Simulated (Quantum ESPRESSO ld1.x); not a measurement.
Results of a calculation; reference values are marked as such.
Species: the polonium ion Po32+. Configuration: [Kr] 4d10 4f6. Code: ld1.x of Quantum ESPRESSO 7.5. Model: Dirac Kohn-Sham, BLYP, spin-unpolarised, spherical densities, point nucleus; open shells are shared between the two j in proportion to 2j + 1.

Spin-orbit splittings of the eigenvalues, e(l+1/2) - e(l-1/2), with zeta = 2 splitting/(2l+1) and mean radii in bohr:

| shell | occ. | splitting (eV) | zeta (eV) | <r> j=l-1/2 | <r> j=l+1/2 |
|---|---|---|---|---|---|
| 2p | 6 | 2458 | 1639 | 0.05290 | 0.06208 |
| 3p | 6 | 556.0 | 370.6 | 0.1582 | 0.1746 |
| 3d | 10 | 117.4 | 46.97 | 0.1514 | 0.1564 |
| 4p | 6 | 153.7 | 102.5 | 0.3548 | 0.3838 |
| 4d | 10 | 30.56 | 12.22 | 0.3776 | 0.3860 |
| 4f | 6 | 8.258 | 2.359 | 0.3643 | 0.3680 |

Timing: the run behind this needed 1.7 s (wall time) on one thread (processor not recorded).
